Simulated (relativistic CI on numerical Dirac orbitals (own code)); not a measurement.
# What each ingredient does to the levels of Lv15+

Base calculation: Dirac-Coulomb-Breit CI, orbitals from a KLI potential per configuration, model QED (radiative potential, 1s self-energy scaled to tabulated hydrogen-like ionisation energies up to Z = 110 and extrapolated), unscaled Slater integrals.

Configuration list (outside the closed core [Xe] 4f14 5d10): 5f¹⁴6s²6p⁶6d, 5f¹⁴6s²6p⁶7s, 5f¹⁴6s²6p⁶6f, 5f¹⁴6s²6p⁵6d², 5f¹⁴6s²6p⁶7p, 5f¹⁴6s²6p⁶5g, 5f¹⁴6s²6p⁶6g, 5f¹⁴6s²6p⁵6d6f, 5f¹⁴6s²6p⁶7d, 5f¹⁴6s6p⁶6d², 5f¹⁴6s²6p⁶8s, 5f¹³6s²6p⁶6d5g, 5f¹⁴6s²6p⁵6d7s, 5f¹³6s²6p⁶6d². Double excitations out of closed p, d and f shells are left out; levels of such configurations are missing from the list, as are those of other unlisted configurations, and high levels can miss mixing partners.

Variants: (1) QED terms removed; (2) configuration mixing switched off. Shifts of the energy above 5f¹⁴6s²6p⁶6d ²D3/2, in cm⁻¹, for the lowest level and the first level of each name with at least 55 % of one term (blank where a level changes its place among those of its configuration and J or its character, or is not in the variant):

```csv
Level,Base,Δ(1),Δ(2)
5f¹⁴6s²6p⁶6d ²D3/2,0,0,0
5f¹⁴6s²6p⁶6d ²D5/2,65382,-111,+206
5f¹⁴6s²6p⁶7s ²S1/2,297048,-1881,-3574
5f¹⁴6s²6p⁶7p ²P°1/2,447273,-626,+5208
5f¹⁴6s²6p⁵6d² ⁴D°1/2,486719,+950,-4284
5f¹⁴6s²6p⁵6d² ⁴G°9/2,555178,+868,-4290
5f¹⁴6s²6p⁵6d² ²H°11/2,568697,+863,-4228
5f¹⁴6s²6p⁵6d² ²G°9/2,594081,+863,-4277
5f¹⁴6s²6p⁵6d² ⁴G°11/2,622453,+762,-4267
5f¹⁴6s²6p⁵6d² ²P°1/2,640779,+763,+620
5f¹⁴6s²6p⁶7p ²P°3/2,650081,-579,+76
5f¹⁴6s²6p⁶5g ²G7/2,668574,+119,-2300
5f¹⁴6s²6p⁶5g ²G9/2,671803,+86,-2803
5f¹⁴6s²6p⁵6d² ²P°3/2,679966,+750,-3538
```

At this charge energies of transitions that change n are usually good to better than 1 %, and those within a shell (Δn = 0) to a few per cent. Levels and lines within the n = 5 or 6 shells can be off by up to 10 % or somewhat more, and those that change n by about 2 %, since core polarisation is missing.

Ionisation energy from the two ground configurations alone: base 261.788 eV.

LS names give the leading component of a level, which can be under half, so a name can repeat, a term be missing and a line seem to break the LS rules.

Cost: 3 timed runs behind this needed 2.5 to 2.9 s of wall time each, on one thread of Arm Neoverse N1. The hosts were shared, so the times are rough.
